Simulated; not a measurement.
Basis sets compared for nido-2,3-C2B4H8 (C₂H₈B₄). The state is a singlet with charge 0. Geometry r2SCAN-D4/def2-SVP. The program on 4 threads of Arm Neoverse V1 on a shared host; times are rough, and most runs start from earlier orbitals.

Cartesian coordinates in Å:
```
C 0.9381 -1.0054 0.3867
B 1.3496 0.3440 -0.1979
B -1.3162 0.0817 0.4898
B -0.1841 1.2683 -0.2301
B -0.1702 -0.3730 -0.8019
C -0.4360 -1.1406 0.7412
H 1.5424 -1.9087 0.2499
H 2.3565 0.6346 -0.7796
H -2.5124 0.1555 0.4764
H -0.4288 2.3004 -0.7848
H -0.4048 -0.8260 -1.8842
H -0.8551 -2.1446 0.8684
H 0.9394 1.3933 0.5063
H -0.8183 1.2204 0.9598
```

Binding counts from free atoms (C triplet, B doublet, H doublet) in the same basis, without a counterpoise term.

```
           level  functions  energy (Eh)  HOMO (eV)  LUMO (eV)  binding per atom (eV)  wall time
 PBE-D4/def2-SVP        124    -180.0310      -6.58      -1.32                   4.30      1.1 s
PBE0-D4/def2-SVP        124    -180.0783      -7.64      -0.38                   4.27      1.3 s
```

Estimate the rows for PBE-D4/def2-TZVP, PBE0-D4/def2-TZVP.


```tsv
level	functions	energy (Eh)	HOMO (eV)	LUMO (eV)	binding per atom (eV)	wall time
PBE-D4/def2-TZVP	234	-180.2188	-6.63	-1.41	4.26	2.3 s
PBE0-D4/def2-TZVP	234	-180.2610	-7.64	-0.45	4.22	2.9 s
```
